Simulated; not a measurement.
Cn, configuration [Rn] 5f12 6d10 7s2 7p2 (a chosen configuration; the ground configuration is not known). Calculated with a radial shooting solver on a logarithmic mesh with Libxc functionals: Dirac Kohn-Sham, PBEsol, spin-unpolarised, spherical densities, finite nucleus; open shells fill j = l - 1/2 first; Fermi nuclear charge, rms radius 6.07 fm (estimated from 0.836 A^(1/3) + 0.57 fm).

Unscreened Slater integrals over Kohn-Sham orbitals (cm^-1). Large and small components are both included. Empty in this configuration: 7p3/2.

integral,value
"F0(7p1/2,7p1/2)",69031
"F0(7p1/2,7s1/2)",76364
"G1(7p1/2,7s1/2)",49437
"F0(7p1/2,6d5/2)",83107
"G3(7p1/2,6d5/2)",17572
"F0(7p1/2,6d3/2)",84190
"G1(7p1/2,6d3/2)",20608
"F0(7p1/2,7p3/2)",54027
"G2(7p1/2,7p3/2)",22573
"F0(7s1/2,7s1/2)",87004
"F0(7s1/2,6d5/2)",98464
"G2(7s1/2,6d5/2)",34308
"F0(7s1/2,6d3/2)",100360
"G2(7s1/2,6d3/2)",29986
"F0(7s1/2,7p3/2)",57070
"G1(7s1/2,7p3/2)",21025
"F0(6d5/2,6d5/2)",121380
"F2(6d5/2,6d5/2)",64326
"F4(6d5/2,6d5/2)",43153
"F0(6d5/2,6d3/2)",125600
"F2(6d5/2,6d3/2)",66466
"G2(6d5/2,6d3/2)",66058
"G4(6d5/2,6d3/2)",44432
"F0(6d5/2,7p3/2)",59321
"F2(6d5/2,7p3/2)",16431
"G1(6d5/2,7p3/2)",6689.2
"G3(6d5/2,7p3/2)",5232.4
"F0(6d3/2,6d3/2)",130370
"F2(6d3/2,6d3/2)",69423
"F0(6d3/2,7p3/2)",59688
"F2(6d3/2,7p3/2)",15120
"G1(6d3/2,7p3/2)",4878.4
"G3(6d3/2,7p3/2)",4097.0
"F0(7p3/2,7p3/2)",46105
"F2(7p3/2,7p3/2)",23667

Time and hardware: the calculation behind this needed 0.29 s of wall time on one thread (processor not recorded).
